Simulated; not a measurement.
All-electron atom: Fr4+ in [Hg] 6p1 7s2 (not the ground configuration). Calculated with a radial shooting solver on a logarithmic mesh with Libxc functionals: scalar-relativistic Kohn-Sham, AM05, spin-unpolarised, spherical densities, finite nucleus; Fermi nuclear charge, rms radius 5.6951 fm.

Unscreened Slater integrals over Kohn-Sham orbitals (eV). Empty in this configuration: 6d.

F0(7s,7s): 7.4365
F0(7s,6p): 8.7407
G1(7s,6p): 1.0599
F0(7s,6s): 9.0089
G0(7s,6s): 0.53629
F0(7s,5d): 9.5531
G2(7s,5d): 0.53580
F0(7s,6d): 8.1275
G2(7s,6d): 2.8010
F0(6p,6p): 12.551
F2(6p,6p): 6.9067
F0(6p,6s): 13.520
G1(6p,6s): 8.6036
F0(6p,5d): 15.136
F2(6p,5d): 5.3315
G1(6p,5d): 1.7710
G3(6p,5d): 1.6595
F0(6p,6d): 10.493
F2(6p,6d): 5.2194
G1(6p,6d): 5.6396
G3(6p,6d): 3.6082
F0(6s,6s): 14.891
F0(6s,5d): 17.384
G2(6s,5d): 3.3309
F0(6s,6d): 10.942
G2(6s,6d): 2.9177
F0(5d,5d): 23.990
F2(5d,5d): 12.732
F4(5d,5d): 8.6300
F0(5d,6d): 11.741
F2(5d,6d): 3.0300
F4(5d,6d): 1.3920
G0(5d,6d): 0.62135
G2(5d,6d): 0.82209
G4(5d,6d): 0.70334
F0(6d,6d): 9.3481
F2(6d,6d): 5.1129
F4(6d,6d): 3.4983

Derived for the open shells (J is the average intra-shell exchange parameter used in DFT+U). 6p: J = F2/5 = 1.381 eV.

Time and hardware: the calculation behind this took 0.19 s of wall time on one thread (processor not recorded).
